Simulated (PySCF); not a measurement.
Isomers of C7H9N3, mass 135.080 u with the commonest isotopes. Computed with PBE0/pcSseg-1 in PySCF (dipole) on a GFN2-xTB geometry, gas phase. One conformer each, none proved a minimum here; rigid rotors.

Problem. Order these by out-of-plane moment Σ m c² = (Ia + Ib − Ic)/2, largest first.
A. `[CH3:1][c:2]1[n:3][cH:4][n:5][c:6]([CH:7]2[CH2:8][CH2:9]2)[n:10]1` with N5–C6–C7–C8 34°
B. `[N:1]#[C:2][C@@H:3]1[CH2:4][C@@H:5]([C:6]#[N:7])[CH:8]1[CH2:9][NH2:10]` with C5–C8–C9–N10 176°, C8–C9–N10–H 61° and -59°, C2–C3–C4–C5 -131°, C3–C4–C5–C6 -103°, C4–C5–C8–C9 -132°, C2–C3–C8–C5 132°
C. `[CH2:1]=[C:2]([CH3:3])[c:4]1[n:5][cH:6][n:7][c:8]([CH3:9])[n:10]1` with C1–C2–C4–N5 0°
D. `[CH2:1]=[CH:2][n:3]1[n:4][n:5][cH:6][c:7]1[CH:8]1[CH2:9][CH2:10]1` with C1–C2–N3–N4 -4°, C6–C7–C8–C9 38°
E. `[CH:1]#[C:2][c:3]1[cH:4][n:5]([CH2:6][CH2:7][CH3:8])[n:9][n:10]1` with C4–N5–C6–C7 96°, N5–C6–C7–C8 -65°

Solution. E (37.95 u·Å²), B (29.59 u·Å²), A (21.14 u·Å²), D (19.81 u·Å²), C (3.10 u·Å²).

Problem. Order these by radius of gyration √(Σ m r²/M), largest first.
A. `[CH2:1]=[CH:2][n:3]1[n:4][n:5][cH:6][c:7]1[CH:8]1[CH2:9][CH2:10]1` with C1–C2–N3–N4 -4°, C6–C7–C8–C9 38°
B. `[CH:1]#[C:2][c:3]1[cH:4][n:5]([CH2:6][CH2:7][CH3:8])[n:9][n:10]1` with C4–N5–C6–C7 96°, N5–C6–C7–C8 -65°
C. `[N:1]#[C:2][C@@H:3]1[CH2:4][C@@H:5]([C:6]#[N:7])[CH:8]1[CH2:9][NH2:10]` with C5–C8–C9–N10 176°, C8–C9–N10–H 61° and -59°, C2–C3–C4–C5 -131°, C3–C4–C5–C6 -103°, C4–C5–C8–C9 -132°, C2–C3–C8–C5 132°

Solution. B (2.405 Å), C (2.307 Å), A (2.232 Å).

Problem. Order these by dipole moment, largest first.
A. `[CH2:1]=[C:2]([CH3:3])[c:4]1[n:5][cH:6][n:7][c:8]([CH3:9])[n:10]1` with C1–C2–C4–N5 0°
B. `[N:1]#[C:2][C@@H:3]1[CH2:4][C@@H:5]([C:6]#[N:7])[CH:8]1[CH2:9][NH2:10]` with C5–C8–C9–N10 176°, C8–C9–N10–H 61° and -59°, C2–C3–C4–C5 -131°, C3–C4–C5–C6 -103°, C4–C5–C8–C9 -132°, C2–C3–C8–C5 132°
C. `[CH2:1]=[CH:2][n:3]1[n:4][n:5][cH:6][c:7]1[CH:8]1[CH2:9][CH2:10]1` with C1–C2–N3–N4 -4°, C6–C7–C8–C9 38°

Solution. C (4.94 D), B (2.02 D), A (0.88 D).

```json
{"SMILES": "N#C[C@@H]1C[C@@H](C#N)C1CN", "point group": "C1", "Ia (u·Å²)": "264.28", "Ib (u·Å²)": "484.44", "Ic (u·Å²)": "689.55", "κ": "-0.47", "μa (D)": "0.09", "μb (D)": "0.93", "μc (D)": "1.79"}
{"SMILES": "C=Cn1nncc1C1CC1", "point group": "near Cs", "Ia (u·Å²)": "206.47", "Ib (u·Å²)": "486.54", "Ic (u·Å²)": "653.39", "κ": "-0.68", "μa (D)": "3.00", "μb (D)": "3.93", "μc (D)": "0.06"}
{"SMILES": "C#Cc1cn(CCC)nn1", "point group": "C1", "Ia (u·Å²)": "157.35", "Ib (u·Å²)": "662.10", "Ic (u·Å²)": "743.55", "κ": "-0.93", "μa (D)": "3.11", "μb (D)": "3.02", "μc (D)": "2.42"}
{"SMILES": "C=C(C)c1ncnc(C)n1", "point group": "–", "Ia (u·Å²)": "192.18", "Ib (u·Å²)": "475.07", "Ic (u·Å²)": "661.04", "κ": "-0.68", "μa (D)": "0.38", "μb (D)": "0.78", "μc (D)": "0.08"}
{"SMILES": "Cc1ncnc(C2CC2)n1", "point group": "near Cs", "Ia (u·Å²)": "147.71", "Ib (u·Å²)": "557.95", "Ic (u·Å²)": "663.39", "κ": "-0.89", "μa (D)": "0.63", "μb (D)": "0.66", "μc (D)": "0.04"}
```

Time and hardware: 5 timed runs behind this (PBE0/pcSseg-1 NMR shielding; inputs of 19 atoms) took 32 to 68 s of wall time each (median 39 s), on one thread of Arm Neoverse N1 or Arm Neoverse V1 (where recorded). Some hosts were shared, so the times are rough.
